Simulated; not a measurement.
Values are calculated unless marked as measured or tabulated.
The astatine ion At39+, 46 electrons, occupied as [Kr] 4d10.

Code: a radial shooting solver on a logarithmic mesh with Libxc functionals. Model: scalar-relativistic Kohn-Sham, SCAN, spin-polarised, spherical densities, finite nucleus; meta-GGA in the generalised Kohn-Sham scheme; Fermi nuclear charge, rms radius 5.5391 fm.

Energy parts (eV):
total: -597892.37
kinetic: 686058.01
electron-nucleus: -1419197.44
Hartree: 144644.70
exchange-correlation: -9397.64

Orbitals (lengths in bohr, moments of r in powers of bohr; <r^-3> diverges for s and p1/2; r(90%) holds 90 % of the orbital's charge):
\begin{tabular}{lrrrrr}
orbital & occ. & eigenvalue (eV) & <1/r> & r(90%) & <r^-3> \\ \hline
1s & 2 & -97606.33 & 107.2 & 0.0281 & - \\
2s & 2 & -19075.10 & 25.23 & 0.100 & - \\
2p & 6 & -16468.84 & 21.86 & 0.0961 & 34170 \\
3s & 2 & -5901.488 & 9.410 & 0.242 & - \\
3p & 6 & -5155.687 & 8.442 & 0.250 & 8173 \\
3d & 10 & -4435.431 & 7.878 & 0.234 & 963.5 \\
4s & 2 & -2486.706 & 4.350 & 0.484 & - \\
4p & 6 & -2220.605 & 3.972 & 0.511 & 2464 \\
4d & 10 & -1936.801 & 3.687 & 0.524 & 281.3 \\
\end{tabular}

The highest occupied level is 4d at -1936.8 eV. Summed over all electrons, <r^2> = 3.164 bohr^2, which gives a Langevin (diamagnetic) susceptibility term of -2.51 x 10^-6 cm^3/mol. The density falls to 0.001 e/bohr^3 at r = 1.01 bohr. For comparison, the ionisation energy in NIST's Atomic Spectra Database is 1948 eV (theoretical). In exact Kohn-Sham theory the highest level is minus the ionisation energy, but local and semilocal functionals leave it too shallow, through self-interaction and a potential that decays too fast; potentials with the right tail come closer. The electron density at the nucleus is 3.804e+06 e/bohr^3 (large components only).

Beside tabulated values, note that scalar-relativistic runs lack spin-orbit coupling.

Time and hardware: the calculation behind this needed 0.23 s of wall time on one thread (processor not recorded).
